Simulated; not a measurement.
A nudged elastic band was laid between two geometries of C$_{2}$H$_{8}$BCl$_{2}$N (14 atoms, charge 0, multiplicity 1).

Level of theory: RKS revPBE-D4/6-31G*.

- movable images: 9
- climbing image: yes
- spring: 5.0 eV/Å²
- optimiser: quadratic models (default)
- start path: through a guess of the saddle point
- force threshold: 0.03 eV/Å
- iteration limit: 60
- end points: relaxed

Image 0:

```xyz
14
Properties=species:S:1:pos:R:3
B 0.084 0.168 0.260
Cl 0.458 -0.776 1.833
C 1.275 0.159 -0.806
H 1.394 -0.860 -1.210
H 1.074 0.824 -1.668
H 2.247 0.445 -0.365
Cl -1.578 -0.314 -0.474
N -0.225 1.705 0.782
H -0.623 2.217 -0.018
C 0.927 2.461 1.364
H 1.345 1.856 2.180
H 1.685 2.594 0.581
H 0.594 3.440 1.740
H -0.984 1.628 1.475
```

Image 10:

```xyz
14
Properties=species:S:1:pos:R:3
B 0.013 0.747 -0.468
Cl -0.335 -0.240 3.094
C 1.369 0.083 -0.914
H 1.295 -1.016 -0.835
H 1.557 0.300 -1.983
H 2.252 0.411 -0.341
Cl -1.523 0.196 -1.230
N -0.133 1.743 0.538
H -1.065 2.148 0.657
C 0.932 2.532 1.173
H 1.886 1.993 1.092
H 1.041 3.518 0.686
H 0.712 2.684 2.243
H -0.328 0.448 1.960
```

Question: What changes between the two ends?

Answer: Bonds broken: B1–Cl2, N8–H14. Bonds formed: Cl2–H14. C2H8BCl2N becomes C2H7BClN + ClH.

Question: What energy profile does the band end with?

Answer: It converged. The highest image is number 6 of 0 to 10, 120.3 kJ/mol above the first end and 46.3 kJ/mol above the last; the last end lies 74.0 kJ/mol above the first. A vibrational analysis at the climbing image gives one clearly imaginary mode, 583i cm⁻¹: a first-order saddle point. The orbitals stay closed-shell, which can raise the energy where a bond breaks towards radicals; this wasn't checked here.

| image | path coordinate (Å) | energy (kJ/mol) | B1–Cl2 (Å) | N8–H14 (Å) | Cl2–H14 (Å) |
| --- | --- | --- | --- | --- | --- |
| 0 | 0.00 | 0.0 | 1.87 | 1.03 | 2.83 |
| 1 | 0.53 | 1.4 | 1.88 | 1.03 | 2.72 |
| 2 | 1.06 | 5.3 | 1.88 | 1.03 | 2.62 |
| 3 | 1.59 | 10.3 | 1.88 | 1.03 | 2.54 |
| 4 | 2.12 | 19.7 | 1.92 | 1.03 | 2.30 |
| 5 | 2.65 | 77.9 | 2.27 | 1.06 | 1.91 |
| 6 | 3.17 | 120.3 | 2.78 | 1.22 | 1.65 |
| 7 | 3.77 | 83.6 | 3.20 | 1.77 | 1.35 |
| 8 | 4.37 | 75.9 | 3.55 | 1.92 | 1.33 |
| 9 | 4.97 | 74.4 | 3.69 | 1.92 | 1.33 |
| 10 | 5.57 | 74.0 | 3.71 | 1.93 | 1.33 |

Question: What is the geometry of the highest image?

Answer: 
```xyz
14
Properties=species:S:1:pos:R:3
B -0.054 0.545 -0.200
Cl -0.086 -0.718 2.273
C 1.345 0.072 -0.712
H 1.292 -0.955 -1.106
H 1.674 0.726 -1.545
H 2.118 0.104 0.072
Cl -1.573 0.095 -0.995
N -0.207 1.661 0.828
H -1.113 2.142 0.773
C 0.923 2.593 1.084
H 1.786 2.001 1.419
H 1.189 3.154 0.175
H 0.640 3.293 1.884
H -0.260 0.832 1.722
```

Question: What are the harmonic wavenumbers there?

Answer: 583i, 81, 95, 115, 159, 171, 236, 297, 356, 417, 500, 648, 788, 822, 885, 1015, 1041, 1110, 1139, 1204, 1342, 1351, 1388, 1432, 1439, 1457, 1475, 1492, 1513, 2962, 3014, 3057, 3096, 3099, 3116, 3431 cm⁻¹.

Run time: 2.8 min on 4 threads of Intel(R) Xeon(R) Platinum 8488C (Sapphire Rapids), on a shared host, peak memory 0.2 GiB.
